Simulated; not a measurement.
Dynamic dipole polarisability and lines of the curium ion Cm17+, [Xe] 4f14 5d10 6s1. All-electron calculation, scalar-relativistic Kohn-Sham, LDA (Slater exchange, Perdew-Wang correlation), spin-polarised, spherical densities, finite nucleus; open shells are filled with parallel spins first (spin-orbit coupling, left out, can overturn this in heavy ions); Fermi nuclear charge, rms radius of each element as measured or else 0.836 A^(1/3) + 0.57 fm. Program: a radial shooting solver on a logarithmic mesh with Libxc functionals. Time-dependent linear response with the Hartree and adiabatic LDA kernel, continuum included through the Sternheimer equations, no spin-orbit coupling, so fine structure and intercombination lines are absent. Lines are the poles of the dipole polarisability below minus the highest occupied eigenvalue, found on a grid refined at the orbital gaps; the lowest seven at most are given, and weak or close lines can be missed. The first line takes the name of the lowest orbital gap if no other gap lies below it; otherwise a line is named after a gap within 0.6 % of it, if that gap stands alone.

photon energy (eV)  alpha (bohr^3)
0                           0.7373
16.183                      0.7798
37.761                       1.229
59.339                     -0.1258
80.917                      0.3986
102.50                      0.6284
124.07                       1.011

Lines (eV, oscillator strength): 48.568 (25.53 nm, 6s-6p), f = 0.976; 154.72 (8.014 nm, unassigned), f = 5.76; 160.43 (7.728 nm, unassigned), f = 7.16; 235.17 (5.272 nm, 5p-6s down), f = 0.632; 256.84 (4.827 nm, unassigned), f = 0.0601. Higher lines, where found, are left out when the end of the mesh affects them. Those listed give 95 % of the static polarisability (sum of f/w^2). Orbital energy gaps for comparison: 6s-6p 47.292 eV; 5d-5f 130.36 eV; 5d-5f down 130.76 eV; 5d-6p 148.03 eV; 5d-6p down 149.32 eV.

The run behind this took 25 s of wall time on one thread (processor not recorded).
